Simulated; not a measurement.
Reactions of C2H2BrClSe, SMILES `ClC(=[Se])CBr`.

Isolated molecules relaxed with PBE0-D4/def2-TZVP; ΔE leaves out vibrations. CBS: MP2 limit from def2 TZ/QZ plus the TZ coupled-cluster correction, frozen cores. This one scheme is used for every species, atoms too. DFT in def2-TZVPP. Open shells (•) are unrestricted, without spin–orbit coupling. Spin–orbit coupling would lower the free atoms: a little for C, Cl; clearly for Br, Se. Bonds to Br, Ge, Se are less sure, by a few kJ/mol each and by 10 to 20 or more in all where they break to atoms, as the def2 sets lack core-valence functions. Scalar relativity is left out up to krypton. One conformer a species, not always the lowest.

```json
{"reaction": "`ClC(=[Se])CBr` → Br• + 2 C• + Cl• + 2 H• + Se•", "PBE-D4 (kJ/mol)": "2436"}
{"reaction": "`ClC(=[Se])CBr` + `N[SiH3]` → `[SiH3]NC(Cl)=[Se]` + `CBr`", "PBE-D4 (kJ/mol)": "-56"}
{"reaction": "`ClC(=[Se])CBr` + H₂ → `ClC=[Se]` + `CBr`", "PBE-D4 (kJ/mol)": "-40"}
{"reaction": "`ClC(=[Se])CBr` + HBr → `BrCBr` + `ClC=[Se]`", "PBE-D4 (kJ/mol)": "41"}
{"reaction": "`ClC(=[Se])CBr` + `[CH3][GeH3]` → `[GeH3][CH2]CBr` + `ClC=[Se]`", "PBE-D4 (kJ/mol)": "16"}
```

**Question.** Give the CCSD(T)/CBS values in the same order. (An estimate is asked.)

**Answer.** Computed: 2327, -41, -42, 46, 14 kJ/mol.

Largest T1 diagnostic: 0.016, for `[SiH3]NC(Cl)=[Se]`.

Wall-clock times of runs on species here (2 to 11 atoms): PBE-D4/def2-TZVPP single point (10 runs), 0.1 to 4.9 s each on 2 to 4 threads; PBE0-D4/def2-TZVP vibrational analysis (9 runs), 0.15 s to 2.8 min each on 2 to 4 threads, plus one NVIDIA H100 GPU for one of the runs. They ran on various AMD EPYC and Arm Neoverse processors (where recorded). Some hosts and some GPUs were shared, and the program was a development build.
